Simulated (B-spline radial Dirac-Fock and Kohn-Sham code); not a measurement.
## Compton profile of Pu⁵⁴⁺

System: Pu⁵⁴⁺, 1s2 2s2 2p6 3s2 3p6 3d10 4s2 4p6 4d4.

Input of the calculation (task.json; shells as n, l, electrons):

```json
{"items": [{
  "Z": 94,
  "q": 54,
  "cfg": [[1, 0, 2], [2, 0, 2], [2, 1, 6], [3, 0, 2], [3, 1, 6], [3, 2, 10], [4, 0, 2], [4, 1, 6], [4, 2, 4]],
  "A": 244,
  "rrms": 5.8948,
  "do": ["scatter"],
  "s": [0.0, 0.05, 0.1, 0.15, 0.2, 0.25, 0.3, 0.35, 0.4, 0.45, 0.5, 0.6, 0.7, 0.8, 0.9, 1.0, 1.1, 1.2, 1.4, 1.6, 1.8, 2.0, 2.5, 3.0, 3.5, 4.0, 5.0, 6.0],
  "pz": [0, 0.1, 0.14, 0.2, 0.29, 0.42, 0.6, 0.85, 1.2, 1.7, 2.5, 3.6, 5.1, 7.3, 10.0, 15.0, 21.0, 30.0, 44.0, 62.0, 89.0],
  "hv_scatter": [2000, 8047.8, 10000, 17479.3, 20000, 50000, 100000, 500000]
}]}
```

Launch: `python xray_run.py task.json out`

Calculated with an atomic code on a B-spline grid, using the impulse approximation on relativistic Hartree-Fock (Dirac-Fock) wave functions, averaged over the configuration. pz is in atomic units of momentum; subshell profiles are per electron, for a selection of subshells; open shells are spread over both j values by their weights.

```
  pz   J total   J 3p1/2   J 4s1/2   J 4p1/2   J 4d5/2
   0     1.480    0.0323    0.0967    0.0614    0.0489
 0.6     1.475    0.0323    0.0948    0.0614    0.0489
0.85     1.471    0.0323    0.0929    0.0614    0.0489
 1.2     1.462    0.0323    0.0894    0.0613    0.0489
 1.7     1.444    0.0323    0.0826    0.0610    0.0489
 2.5     1.401    0.0323    0.0690    0.0599    0.0488
 3.6     1.316    0.0321    0.0486    0.0559    0.0483
 5.1     1.162    0.0314    0.0265    0.0454    0.0456
 7.3    0.9149    0.0291    0.0136    0.0254    0.0351
  10    0.6791    0.0241    0.0126   0.00947    0.0178
  15    0.4333    0.0126   0.00547   0.00562   0.00366
  21    0.2554   0.00392   0.00146   0.00306   0.00294
  30    0.1223   0.00126   0.00111  0.000494   0.00141
  44   0.04781   0.00108  0.000188  0.000329  0.000228
  62   0.01887  0.000509  4.36e-05  0.000171  2.42e-05
  89  0.006921  0.000134  3.63e-05  4.56e-05  1.53e-06
```

J(0) = 1.480. The 4p3/2 subshell gives the largest part, 18 %.

Mean momentum ⟨p⟩ by subshell (a.u.): 1s1/2 116, 2s1/2 41.3, 2p1/2 53.4, 2p3/2 42.4, 3s1/2 20.7, 3p1/2 24.6, 3p3/2 21.4, 3d3/2 25.5, 3d5/2 24.6, 4s1/2 12.5, 4p1/2 14.0, 4p3/2 12.8, 4d3/2 14.5, 4d5/2 14.2.
